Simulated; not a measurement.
Consider the substitution at a C–Sb bond: `O=[C](S)[SbH2]` + NH₃ → `NC(=O)S` + `[SbH3]`.

Computed with an electronic-structure code on PBE0-D4/def2-TZVP structures; ΔE is electronic, products minus reactants. CCSD(T)/CBS is the MP2 limit (def2-TZVPP, def2-QZVPP) plus CCSD(T) − MP2 in def2-TZVPP, frozen cores. This one scheme is used for every species. Functionals use def2-TZVPP. def2 core potentials past Kr. For Sb outer-core shells are correlated without core-valence functions, which leaves a few kJ/mol of doubt a bond. One conformer a species, not always the lowest.

`O=[C](S)[SbH2]`:

```xyz
7

O     1.414    1.485    0.399
C     0.822    0.456    0.293
S     1.071   -0.854    1.481
Sb   -0.487    0.112   -1.470
H     0.156   -1.689    0.966
H    -1.531   -0.961   -0.641
H    -1.446    1.450   -1.029
```

NH₃:

Cartesian coordinates in Å:
```
N -0.099 0.238 -0.113
H 0.798 -0.021 -0.506
H 0.028 0.323 0.888
H -0.728 -0.540 -0.269
```

`NC(=O)S`:

```xyz
7

N    -0.835   -0.305   -0.191
C     0.519   -0.378   -0.250
O     1.127   -1.213   -0.864
S     1.432    0.850    0.686
H    -1.303    0.523    0.127
H    -1.336   -0.922   -0.809
H     0.396    1.445    1.301
```

`[SbH3]`:

```xyz
4

Sb   -0.297    0.657    0.023
H     1.351    0.335    0.332
H    -0.274   -0.340   -1.363
H    -0.780   -0.651    1.008
```

```
     level  ΔE (eV)
r2SCAN0-D4    -0.41
   r2SCAN0    -0.42
```

Question: What does CCSD(T)/CBS give? (An estimate is asked.)

Answer: Computed: -0.19 eV. The listed levels differ from it by -0.22, -0.23 eV.

Question: What do rigid-rotor, harmonic-oscillator terms from PBE0-D4/def2-TZVP frequencies (298.15 K, 1 bar) make of the CCSD(T)/CBS value? (Best estimate.)

Answer: Computed: ΔZPE = -0.04 eV, ΔH = -0.26 eV, ΔS = -6 J/(mol·K), ΔG = -0.24 eV.

Largest T1 diagnostic among the species: 0.017.

At CCSD(T), def2-SVP lies −0.34 eV from the extrapolated value and def2-TZVPP −0.07 eV. From BLYP to BHLYP (50 % exact exchange), in def2-TZVPP and without D4, ΔE moves by −0.22 eV.

CCSD(T)/CBS has its own doubt, a few kJ/mol and more with outer-core shells, so smaller differences from it don't rank the levels.

Wall-clock times of runs on species here (4 to 7 atoms): CCSD(T)/def2-SVP single point (4 runs), 0.3 to 4.2 s each; PBE0-D4/def2-TZVPP single point (4 runs), 0.35 to 2.9 s each; CCSD(T)/def2-QZVPP single point (2 runs), 8.5 to 10 s each; PBE0-D4/def2-TZVP relaxation (4 runs), 1.9 to 42 s each; CCSD(T)/def2-TZVPP single point (4 runs), 1.6 s to 1.8 min each; PBE0-D4/def2-TZVP vibrational analysis (4 runs), 3.5 s to 1.9 min each. They ran on 2 threads of AMD EPYC 7R13 or Arm Neoverse V2 (where recorded). Some hosts were shared with other jobs. The program was a development build.
